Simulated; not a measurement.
Gas-phase electronic energies from the program, PBE0-D4/def2-TZVP geometries. CCSD(T)/CBS is the MP2 limit (def2-TZVPP, def2-QZVPP) plus CCSD(T) − MP2 in def2-TZVPP, frozen cores. This one scheme is used for every species. Functionals use def2-TZVPP. Scalar relativity is left out up to krypton. One conformer a species, not always the lowest.

Reaction (cleavage of the Zn–Al bond): `[F][Al]([F])[Zn][O][SiH3]` + H–F → `[F][Zn][O][SiH3]` + `[F][AlH][F]`

`[F][Al]([F])[Zn][O][SiH3]`:

```xyz
9

F    -1.690   -0.241    4.031
Al   -0.378   -0.700    3.152
F     0.712   -1.686    3.889
Zn   -0.068    0.034    0.868
O     0.164    0.626   -0.782
Si    0.285    0.516   -2.393
H     1.479   -0.284   -2.793
H    -0.918   -0.139   -2.984
H     0.414    1.874   -2.989
```

H–F:

Z-matrix (Å, degrees):
```
F
H 1 0.920
```

`[F][Zn][O][SiH3]`:

Cartesian coordinates in Å:
```
F 3.025 1.018 -1.929
Zn 1.489 0.755 -1.167
O -0.086 0.548 -0.441
Si -0.906 -0.364 0.629
H -2.307 0.124 0.699
H -0.916 -1.798 0.221
H -0.299 -0.283 1.988
```

`[F][AlH][F]`:

Cartesian coordinates in Å:
```
F 1.194 -0.888 0.646
Al -0.030 0.000 0.013
F 0.284 0.902 -1.318
H -1.449 -0.014 0.658
```

```json
{"species": "`[F][Al]([F])[Zn][O][SiH3]`", "r2SCAN0 energy (Eh)": "-2588.13611"}
{"species": "H–F", "r2SCAN0 energy (Eh)": "-100.43389"}
{"species": "`[F][Zn][O][SiH3]`", "r2SCAN0 energy (Eh)": "-2245.74772"}
{"species": "`[F][AlH][F]`", "r2SCAN0 energy (Eh)": "-442.82252"}
```

(1) Work out ΔE.

Largest T1 diagnostic among the species: 0.017.

## Answers

(1) ΔE = (-2245.74772) + (-442.82252) − (-2588.13611) − (-100.43389) = -0.00024 Eh = -0.01 eV. CCSD(T)/CBS gives -0.05 eV.

Leaving LDA and LC-ωPBE aside and taking each functional with its dispersion term where it has one, the values, not all of them listed here, spread over 0.25 eV, from B97M-V to PBE-D4. LDA lies +0.06 eV from PBE without D4. In def2-TZVPP, CCSD(T) changes the Hartree–Fock value by +0.17 eV (the triples alone add +0.03 eV) and MP2 by +0.14 eV. At CCSD(T), def2-SVP lies −0.10 eV from the extrapolated value and def2-TZVPP +0.01 eV.

Wall times of runs on species here (2 to 9 atoms): CCSD(T)/def2-SVP single point (2 runs), 0.15 to 0.97 s each on 2 threads; LC-wPBE/def2-TZVPP single point (3 runs), 1.8 to 4.8 s each on 2 to 4 threads, plus one NVIDIA H100 GPU for one of the runs; CCSD(T)/def2-TZVPP single point (2 runs), 0.25 to 8.1 s each on 2 threads; PBE0-D4/def2-TZVP vibrational analysis (4 runs), 1.2 to 75 s each on 2 to 4 threads, plus one NVIDIA H100 GPU for one of the runs. The processor was AMD EPYC 7R13 (where recorded). Some hosts and some GPUs were shared, and the program was a development build.
